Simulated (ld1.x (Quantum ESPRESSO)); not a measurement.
# Wu–Cohen TM dataset for Tc, scalar-relativistic all-electron reference.

| Property | Result |
| --- | --- |
| Element | technetium |
| Generator | ld1.x (Quantum ESPRESSO) 7.5 |
| Type | norm-conserving Troullier–Martins (Kleinman–Bylander form) |
| Functional | Wu–Cohen |
| Relativity | scalar-relativistic |
| Frozen core | [Ar] 3d10 |
| Valence charge | 15 |
| Reference configuration | 4s2 4p6 4d5 5s2 5p0 |
| Partial waves | 4s (bound): rc 1.05 bohr; 4p (bound): rc 1.65 bohr; 4d (bound): rc 1.80 bohr |
| Local potential | all-electron potential smoothed inside 1.30 bohr (lloc = -1) |
| Core correction | a·sin(br)/r model core inside 0.40 bohr |

Occupied shells without a wave of their own: 5s. They enter only through the test configuration that unscreens the potential, and ld1.x also counts them in the model core charge.

All-electron outer shells of the reference configuration (Wu–Cohen, scalar-relativistic, ld1.x):

```json
{"shell": "3p", "level (eV)": "-415.91", "outermost node (bohr)": "0.16", "outermost maximum (bohr)": "0.36"}
{"shell": "3d", "level (eV)": "-249.94", "outermost node (bohr)": "–", "outermost maximum (bohr)": "0.31"}
{"shell": "4s", "level (eV)": "-73.35", "outermost node (bohr)": "0.50", "outermost maximum (bohr)": "0.95"}
{"shell": "4p", "level (eV)": "-45.31", "outermost node (bohr)": "0.51", "outermost maximum (bohr)": "1.03"}
{"shell": "4d", "level (eV)": "-6.66", "outermost node (bohr)": "0.50", "outermost maximum (bohr)": "1.27"}
{"shell": "5s", "level (eV)": "-5.09", "outermost node (bohr)": "1.28", "outermost maximum (bohr)": "2.72"}
{"shell": "5p", "level (eV)": "-1.36", "outermost node (bohr)": "1.45", "outermost maximum (bohr)": "3.63"}
```

**Question.** Estimate the cutoffs (Ry, on a coarse ladder) from which the occupation-weighted sum of valence levels, in a spherical-Bessel basis at the reference potential, stays within 10 and 1 mRy of its value at 400 Ry.

**Answer.** 110 Ry and 200 Ry.

**Question.** What does a ghost test show?

**Answer.** No extra level below or beside the all-electron valence levels (s, p, d, f tested).

**Question.** Which valence shell sets the plane-wave cutoff?

**Answer.** 4s: its level needs 180 Ry to come within 1 mRy, against 110 Ry for 5s.

**Question.** Tests: 4s2 4p6 4d5 5s1 5p0; 4s2 4p6 4d5 5s0 5p0; 4s2 4p6 4d4 5s0 5p0; 4s2 4p5 4d5 5s2 5p0; 4s2 4p6 4d6 5s1 5p0; 4s2 4p6 4d4 5s2 5p1; 4s1 4p6 4d5 5s2 5p0. Which has the largest error in its energy relative to the reference configuration, and how large is it?

**Answer.** 4s2 4p6 4d4 5s0 5p0, with -1952 meV (all-electron minus pseudo) on +51.73 eV.

ld1.x takes every shell without a wave as core, so the model core holds the 5s electrons as well and exchange and correlation see them twice. This cancels in the reference configuration, but the file is broken for other ones, and its errors say nothing about a proper core correction.

Time and hardware: the calculation behind this took 1.8 s of wall time on one thread (processor not recorded).
